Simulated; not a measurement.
All-electron atom: the rutherfordium ion Rf21+ in [Hg] 6p3 (not the ground configuration). All-electron calculation, scalar-relativistic Kohn-Sham, r2SCAN, spin-unpolarised, spherical densities, finite nucleus; meta-GGA in the generalised Kohn-Sham scheme; Fermi nuclear charge, rms radius 5.95 fm (estimated from 0.836 A^(1/3) + 0.57 fm). Program: a radial shooting solver on a logarithmic mesh with Libxc functionals.

Normalised radial functions P(r) = r R(r), r in bohr:

r	4f	6p
0.0007354	0.0000	0.0037
0.000973	0.0000	0.0057
0.001298	0.0000	0.0088
0.001717	0.0000	0.0135
0.00229	0.0000	0.0210
0.00303	0.0000	0.0319
0.004009	0.0000	0.0481
0.005348	0.0001	0.0722
0.007075	0.0002	0.1052
0.009437	0.0006	0.1499
0.01249	0.0018	0.2023
0.01652	0.0047	0.2558
0.02204	0.0124	0.2929
0.02916	0.0311	0.2802
0.03889	0.0760	0.1790
0.05145	0.1707	-0.0197
0.06808	0.3550	-0.2634
0.0908	0.6812	-0.4008
0.1201	1.1344	-0.2413
0.1602	1.6421	0.2106
0.212	1.9652	0.5434
0.2805	1.8963	0.2928
0.3741	1.3967	-0.4496
0.495	0.7580	-0.7567
0.6603	0.2717	-0.0235
0.8736	0.0609	0.9939
1.156	0.0073	1.1822
1.542	0.0004	0.5882
2.04	0.0000	0.1306
2.721	0.0000	0.0101
3.6	0.0000	0.0002

4f: eigenvalue -1213.5 eV, 0 radial nodes, <r> = 0.283 bohr, 90 % of the charge inside 0.431 bohr. 6p: eigenvalue -418.35 eV, 4 radial nodes at r = 0.0503, 0.142, 0.317, 0.664 bohr, <r> = 1.05 bohr, 90 % of the charge inside 1.45 bohr.

The run behind this took 0.12 s of wall time on one thread (processor not recorded).
